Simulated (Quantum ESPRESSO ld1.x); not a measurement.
Results of a calculation; reference values are marked as such.
All-electron atom: a nucleus of charge 93.6 with 93 electrons in [Rn] 5f6 7s1. Level of theory: Dirac Kohn-Sham, relativistic LDA (MacDonald-Vosko exchange, VWN5 correlation), spin-unpolarised, spherical densities, point nucleus; open shells fill j = l - 1/2 first (ld1.x of Quantum ESPRESSO 7.5).

Normalised radial functions P(r) = r R(r) (large component), r in bohr:

| r | 6p3/2 |
|---|---|
| 0.0006292 | 0.0005 |
| 0.001017 | 0.0013 |
| 0.001643 | 0.0030 |
| 0.002656 | 0.0070 |
| 0.004292 | 0.0160 |
| 0.006936 | 0.0348 |
| 0.01121 | 0.0692 |
| 0.01811 | 0.1192 |
| 0.02927 | 0.1550 |
| 0.04731 | 0.0959 |
| 0.07646 | -0.1056 |
| 0.1236 | -0.1994 |
| 0.1997 | 0.1389 |
| 0.3227 | 0.2263 |
| 0.5215 | -0.3711 |
| 0.8428 | -0.1050 |
| 1.362 | 0.7598 |
| 2.201 | 0.6867 |
| 3.557 | 0.2041 |
| 5.749 | 0.0182 |
| 9.29 | 0.0003 |

6p3/2: eigenvalue -22.206 eV, 4 radial nodes at r = 0.0611, 0.171, 0.393, 0.889 bohr, <r> = 1.89 bohr, 90 % of the charge inside 2.76 bohr.

Cost: the calculation behind this took 1 s of wall time on one thread (processor not recorded).
